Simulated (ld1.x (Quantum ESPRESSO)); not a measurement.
Debugging a pseudopotential input (U, ld1.x (Quantum ESPRESSO) 7.5)

Command:

```bash
ld1.x < U.in > U.out
```

Input:

```
&input
   title='U', zed=92., rel=1, dft='WC', iswitch=3, isic=1,
   config='[Rn] 5f3 6d1 7s1 7p0',
   nld=4, rlderiv=3.95, eminld=-6.0, emaxld=5.0, deld=0.02
 /
 &inputp
   pseudotype=3, lpaw=.true., tm=.true., lloc=-1, rcloc=1.85,
   nlcc=.true.,
   which_augfun='BESSEL', rmatch_augfun=0.95,
   file_pseudopw='U.UPF', file_wfcaegen='ae.wfc', file_wfcncgen='nc.wfc', file_beta='beta', file_chi='chi', file_wfcusgen='us.wfc'
 /
8
6S  1  0   2.00   0.00  1.85  2.05  0.0
7S  2  0   1.00   0.00  1.85  2.05  0.0
6P  2  1   6.00   0.00  3.00  3.65  0.0
7P  3  1   0.00   0.00  3.00  3.65  0.0
6D  3  2   1.00   0.00  2.25  2.85  0.0
6D  3  2   0.00   1.20  2.25  2.85  0.0
5F  4  3   3.00   0.00  1.10  1.45  0.0
5F  4  3   0.00  -0.05  1.10  1.45  0.0
 &test
   configts(1)='5f3 6s2 6p6 6d1 7s1 7p0'
 /
```

This is an input that runs to its end, with one change: self-interaction correction asked for in a generation.

Question: How does the run end?

Answer: The program refuses the input: "ld1_readin: SIC available with all-electron only".

```
Program LD1 v.7.5

 %%%%%%%%%%%%%%%%%%%%%%%%%%%%%%%%%%%%%%%%%%%%%%%%%%%%%%%%%%%%%%%%%%%%%%%%%%%%%%
     Error in routine ld1_readin (1):
     SIC available with all-electron only
 %%%%%%%%%%%%%%%%%%%%%%%%%%%%%%%%%%%%%%%%%%%%%%%%%%%%%%%%%%%%%%%%%%%%%%%%%%%%%%

     stopping ...
```
